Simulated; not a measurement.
Consider the ligand exchange at a Zn–C bond: `C[CH](C)[Zn][Cl]` + H₂S → `[SH][Zn][Cl]` + `CCC`.

Gas-phase electronic energies from the program, PBE0-D4/def2-TZVP geometries. CCSD(T)/CBS adds triple-zeta CCSD(T) − MP2 to the extrapolated MP2 energy (def2 sets, frozen cores). This one scheme is used for every species. Functionals use def2-TZVPP. HSE06 is defined as in plane-wave codes. Scalar relativity is left out up to krypton. Each species was taken in one conformer, which may not be the lowest.

```
          level  ΔE (kJ/mol)
         PBE-D4       -111.8
         B97M-V       -123.6
       HSE06-D4       -121.7
        ωB97M-V       -120.2
         r2SCAN       -121.4
  HF/def2-TZVPP       -150.9
CCSD/def2-TZVPP       -119.9
   HF/CBS(def2)       -153.6
```

Task: What does CCSD(T)/CBS give? (Estimate.)

Result: the program gave: -123.4 kJ/mol. The listed levels differ from it by 11.6, -0.2, 1.7, 3.2, 2.0, -27.5, 3.5, -30.2 kJ/mol.

Largest T1 diagnostic among the species: 0.014.

Leaving LDA and LC-ωPBE aside and taking each functional with its dispersion term where it has one, the values, not all of them listed here, spread over 20.4 kJ/mol, from BHLYP-D4 to BLYP-D4. LDA lies +6.7 kJ/mol from PBE without D4. At CCSD(T), def2-SVP lies +11.9 kJ/mol from the extrapolated value and def2-TZVPP +7.8 kJ/mol.

CCSD(T)/CBS has its own doubt, a few kJ/mol, so smaller differences from it don't rank the levels.

Wall-clock times of runs on species here (3 to 12 atoms): CCSD(T)/def2-SVP single point (2 runs), 0.15 to 2.2 s each on 2 threads; PBE0-D4/def2-TZVP vibrational analysis (4 runs), 2.9 s to 3.1 min each on 2 to 4 threads. They ran on Arm Neoverse V2 or Intel Xeon Platinum 8488C (where recorded). Some hosts were shared, and the program was a development build.
